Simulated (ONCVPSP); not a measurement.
**Pseudopotential generation for lead (Pb): ONCV, BLYP, scalar-relativistic.**

- Element: lead (Pb)
- Generator: ONCVPSP 4.0.1
- Type: optimised norm-conserving Vanderbilt (ONCV)
- Functional: BLYP
- Relativity: scalar-relativistic
- Frozen core: [Kr] 4d10 4f14 5s2
- Valence charge: 20
- Reference configuration: 5p6 5d10 6s1.5 6p2.5
- Partial waves: 6s: rc 1.55 bohr, ncon 5, nbas 8, qcut 5.3 1/bohr, 2 projectors, debl 3 Ha; 5p+6p: rc 1.45 bohr, ncon 4, nbas 9, qcut 9.8 1/bohr, 2 projectors; 5d: rc 2.10 bohr, ncon 4, nbas 9, qcut 8.2 1/bohr, 3 projectors, debl 1 Ha
- Local potential: polynomial inside 1.40 bohr (lpopt 3, dvloc0 3 Ha)
- Core correction: Teter function, fcfact 6, rcfact 1.45

All-electron outer shells of the reference configuration (BLYP, scalar-relativistic, ld1.x):

```json
{"shell": "5s", "level (eV)": "-144.94", "outermost node (bohr)": "0.45", "outermost maximum (bohr)": "0.79"}
{"shell": "4f", "level (eV)": "-133.59", "outermost node (bohr)": "–", "outermost maximum (bohr)": "0.35"}
{"shell": "5p", "level (eV)": "-86.53", "outermost node (bohr)": "0.49", "outermost maximum (bohr)": "0.88"}
{"shell": "5d", "level (eV)": "-21.81", "outermost node (bohr)": "0.52", "outermost maximum (bohr)": "1.07"}
{"shell": "6s", "level (eV)": "-12.52", "outermost node (bohr)": "1.01", "outermost maximum (bohr)": "1.95"}
{"shell": "6p", "level (eV)": "-3.77", "outermost node (bohr)": "1.18", "outermost maximum (bohr)": "2.60"}
```

Question: Does the generator finish with these settings?

Answer: No. ONCVPSP 4.0.1 stopped with "optimize: ERROR ps0norm > uunorm, code will stop": the continuity conditions at rc already need more norm inside rc than the all-electron wave has, so norm conservation cannot be met. It happened in the s channel.

Timing: the ONCVPSP run behind this lasted 0.28 s of wall time on one thread (processor not recorded).
